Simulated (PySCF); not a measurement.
A survey of 29Si NMR shifts

Isolated molecule, one averaged value for each set of equivalent atoms, one conformer, non-relativistic. Shielding tensors at PBE0/pcSseg-1 (GIAO); coordinates at the PBE0-D3(BJ)/def2-SVP level; PySCF 2.14.0 with density-fitted response routines.

Shieldings were converted by a linear fit to measured shifts: 29Si: δ = 279.39 − 0.832σ (rms 9.7 ppm, 87 shifts, 23.4 ppm with the 5 outliers that the fit left out vs TMS, solution or neat liquid). A few per cent of atoms miss by over 2 rms, more outside the fitted compound classes.

Task: Give the 29Si shifts of `N#C[SiH](C#N)C#N`, `CO[SiH2][GeH3]`, `FC(F)(F)CC1=C[SiH2]C=C[SiH2]1`, `C[O][GeH2][SiH3]`.

Result: 
```tsv
compound	environment	δ (ppm)
N#C[SiH](C#N)C#N	silicon bonded to 3 C, H	-105.9
CO[SiH2][GeH3]	silicon bonded to Ge, O, 2 H	-21.9
[F:1][C:2]([F:3])([F:4])[CH2:5][C:6]1=[CH:7][SiH2:8][CH:9]=[CH:10][SiH2:11]1	Si11: silicon bonded to 2 C, 2 H, in a 6-membered ring	-69.1
[F:1][C:2]([F:3])([F:4])[CH2:5][C:6]1=[CH:7][SiH2:8][CH:9]=[CH:10][SiH2:11]1	Si8: silicon bonded to 2 C, 2 H, in a 6-membered ring	-69.4
C[O][GeH2][SiH3]	silicon bonded to Ge, 3 H	-98.2
```

Relativistic effects, spin–orbit coupling among them, are left out; they matter for the fourth-row atoms present and their neighbours.

Run times: 4 timed runs behind this (PBE0/pcSseg-1 NMR shielding; inputs of 8 to 20 atoms) took 11 to 68 s of wall time each, on one thread of AMD EPYC or Arm Neoverse V2 (where recorded). Some hosts were shared, so the times are rough.
